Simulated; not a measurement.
Consider the redistribution: `CB(S)Br` + `O[Si](F)([SiH3])Cl` → `CB(Cl)Br` + `O[Si](F)([SiH3])S`.

Computed with an electronic-structure code on PBE0-D4/def2-TZVP structures; ΔE is electronic, products minus reactants. CCSD(T)/CBS is the MP2 limit (def2-TZVPP, def2-QZVPP) plus CCSD(T) − MP2 in def2-TZVPP, frozen cores. Functionals use def2-TZVPP. For Br outer-core shells are correlated without core-valence functions, which leaves a few kJ/mol of doubt a bond. Scalar relativity is left out up to krypton. Each species was taken in one conformer, which may not be the lowest.

```
         level  ΔE (kJ/mol)
           PBE         32.9
CCSD/CBS(def2)         37.4
```

Problem. What does CCSD(T)/CBS give? (An estimate is asked.)

Solution. The program gave: +37.0 kJ/mol. The listed levels differ from it by -4.1, 0.4 kJ/mol.

Largest T1 diagnostic among the species: 0.013.

CCSD(T)/CBS has its own doubt, a few kJ/mol and more with outer-core shells, so smaller differences from it don't rank the levels.

Wall-clock times of runs on species here: PBE0-D4/def2-TZVP vibrational analysis (3 runs), 71 s to 3.1 min each. They ran on 2 to 4 threads of AMD EPYC 7R13 or Intel Xeon Platinum 8488C (where recorded), plus one NVIDIA H100 GPU for one of the runs. Some shared hosts and GPUs; development build.
